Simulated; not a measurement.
C5H12AlN, singlet: at the start structure of a reaction step.

Input (in.yaml):

```yaml
crystal:
  periodic: [false, false, false]
  atoms:
    - {symbol: Al, position_ang: [-0.984722, -0.292652, -0.293064]}
    - {symbol: C, position_ang: [-0.644468, -2.188444, -0.742648]}
    - {symbol: C, position_ang: [-1.261831, 0.962428, -1.796370]}
    - {symbol: C, position_ang: [-1.948068, 0.082802, 1.393057]}
    - {symbol: N, position_ang: [0.911039, 0.268228, 0.269813]}
    - {symbol: C, position_ang: [1.965025, 0.581824, 0.583701]}
    - {symbol: C, position_ang: [3.294537, 0.977455, 0.979715]}
    - {symbol: H, position_ang: [-0.276744, -2.764249, 0.113642]}
    - {symbol: H, position_ang: [0.081927, -2.304194, -1.554407]}
    - {symbol: H, position_ang: [-1.566558, -2.678466, -1.076063]}
    - {symbol: H, position_ang: [-1.213910, 2.010913, -1.482697]}
    - {symbol: H, position_ang: [-0.529753, 0.824622, -2.599524]}
    - {symbol: H, position_ang: [-2.250621, 0.815531, -2.246071]}
    - {symbol: H, position_ang: [-1.894493, 1.138240, 1.681490]}
    - {symbol: H, position_ang: [-3.012225, -0.160431, 1.293453]}
    - {symbol: H, position_ang: [-1.569783, -0.508565, 2.233996]}
    - {symbol: H, position_ang: [3.285761, 2.017288, 1.310036]}
    - {symbol: H, position_ang: [3.638549, 0.343104, 1.798063]}
    - {symbol: H, position_ang: [3.976138, 0.874565, 0.133979]}
basis:
  gaussian: {orbitals: def2-TZVPP}
hamiltonian: {xc: {name: wB97X-V}}
```

Run by:

```bash
dft run in.yaml --threads 4 --pin off --events-out ev --progress --plain --max-ram 66560MiB --backend cuda --devices 0, --max-vram 37GiB
```

The run's output:

```
Functional definition: wB97X-V
  name "wB97X-V"
  cite "Mardirossian & Head-Gordon, Phys. Chem. Chem. Phys. 16, 9904 (2014) doi:10.1039/C3CP54374A"
  cite "Becke, J. Chem. Phys. 107, 8554 (1997) doi:10.1063/1.475007"
  cite "Vydrov & Van Voorhis, J. Chem. Phys. 133, 244103 (2010) doi:10.1063/1.3521275"
  parameter omega = 0.3/bohr
  parameter cx = 0.167
  parameter cx1 = 0.603
  parameter cx2 = 1.194
  parameter css0 = 0.556
  parameter css1 = -0.257
  parameter cos0 = 1.219
  parameter cos1 = -1.850
  parameter b = 6.0
  parameter c = 0.01
  exchange = spin_sum(e_x_unif_sr(omega)*poly(b97_u_x, 1 - cx, cx1, cx2)) + cx*exact_x_sr(omega) + exact_x_lr(omega)
  correlation = spin_sum(e_c_pw_same_spin*poly(b97_u_same, css0, css1))
      + integral(e_c_pw_opposite_spin*poly(b97_u_opposite, cos0, cos1)) + vv10(b, c)
2051 factors; their error is unknown
539 factors; integrals over basis functions are off by at most 1.1e-5 eV
mean field evaluation 1: about -13457.2962 eV, gradient 7.1e1 eV
mean field evaluation 2: about -13460.3579 eV, gradient 6.2e1 eV
mean field evaluation 4: about -13468.3210 eV, gradient 3.4e0 eV
mean field evaluation 8: about -13468.3619 eV, gradient 2.9e-2 eV
mean field evaluation 16: about -13468.3483 eV, gradient 4.7e-5 eV
mean field -13468.34831583 eV, -494.9526714322 hartree, gradient 4.7e-5 eV, S^2 0.000000; 0 other end points of the search recorded, 0 dependent functions left out
reference -13468.34831292 eV, -494.9526713255 hartree; 31, 31 occupied and 365, 365 virtual orbitals, 2051 factors
Total energy: -13468.34831292 eV, -494.9526713255 hartree
```

The lines “mean field evaluation” count trial sets of orbitals through the whole run, from several starts and some on an approximate energy, so they need not fall steadily or lie above the final value.

The run took 4.1 s on 4 CPU threads of an AMD EPYC 7R13 and a share of one NVIDIA H100 (shared host), with 0.99 GiB of host memory at its peak.
